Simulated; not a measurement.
Reactions of CH₆AlFSSi, SMILES `C[S][Al]([F])[SiH3]`.

Gas-phase electronic energies from the program, PBE0-D4/def2-TZVP geometries. CCSD(T)/CBS is the MP2 limit (def2-TZVPP, def2-QZVPP) plus CCSD(T) − MP2 in def2-TZVPP, frozen cores. This one scheme is used for every species. Functionals use def2-TZVPP. def2 core potentials past Kr. For Br, Ga, In outer-core shells are correlated without core-valence functions, which leaves a few kJ/mol of doubt a bond. Scalar relativity is left out up to krypton. One conformer a species, not always the lowest.

```tsv
reaction	CCSD/CBS(def2) (kJ/mol)	PBE-D4 (kJ/mol)	ωB97M-V (kJ/mol)
`C[S][Al]([F])[SiH3]` + `C=CC=N` → `C=[CH][Al]([F])[SiH3]` + `CSC=N`	92	83	86
`C[S][Al]([F])[SiH3]` + `CC(N)=O` → `CNC(C)=O` + `[F][Al]([SiH3])[SH]`	0	3	1
`C[S][Al]([F])[SiH3]` + `C[O][Al]([F])[O]C` → `C[S][Al]([CH3])[F]` + `C[O][Al]([F])[O][SiH3]`	-215	-181	-215
`C[S][Al]([F])[SiH3]` + `OB(O)Cl` → `OB(Cl)O[SiH3]` + `C[S][AlH][F]`	-83	-52	-83
`C[S][Al]([F])[SiH3]` + `CC(C)BCl` → `CC([SiH3])BCl` + `C[S][Al]([CH3])[F]`	-46	-38	-55
`C[S][Al]([F])[SiH3]` + `[OH][GaH][Br]` → `[SiH3][O][GaH][Br]` + `C[S][AlH][F]`	-93	-60	-93
`C[S][Al]([F])[SiH3]` + `OC(O)[SiH3]` → `[OH][Al]([F])[SiH3]` + `CSC(O)[SiH3]`	-57	-45	-53
`C[S][Al]([F])[SiH3]` + `CB[SiH2]S` → `CB[SiH2]SC` + `[F][Al]([SiH3])[SH]`	-9	-8	-9
`C[S][Al]([F])[SiH3]` + `CNBO` → `OBN[SiH3]` + `C[S][Al]([CH3])[F]`	-121	-94	-124
`C[S][Al]([F])[SiH3]` + `[OH][In]([OH])[Cl]` → `[OH][In]([Cl])[O][SiH3]` + `C[S][AlH][F]`	-94	-58	-92
```

(1) Give the CCSD(T)/CBS values in the same order. (An estimate is asked.)

Largest T1 diagnostic: 0.016, for `[OH][In]([OH])[Cl]`.

Answers

(1) The calculation gave: 91, 1, -213, -79, -47, -89, -57, -8, -119, -90 kJ/mol.

Wall-clock times of runs on species here (5 to 14 atoms): PBE-D4/def2-TZVPP single point (26 runs), 1.1 to 8.5 s each on 2 to 4 threads, plus one NVIDIA H100 GPU for one of the runs; PBE0-D4/def2-TZVP vibrational analysis (19 runs), 44 s to 4.5 min each on 2 to 4 threads. They ran on various AMD EPYC, Arm Neoverse and Intel Xeon processors (where recorded). Some hosts and some GPUs were shared with other jobs. The program was a development build.
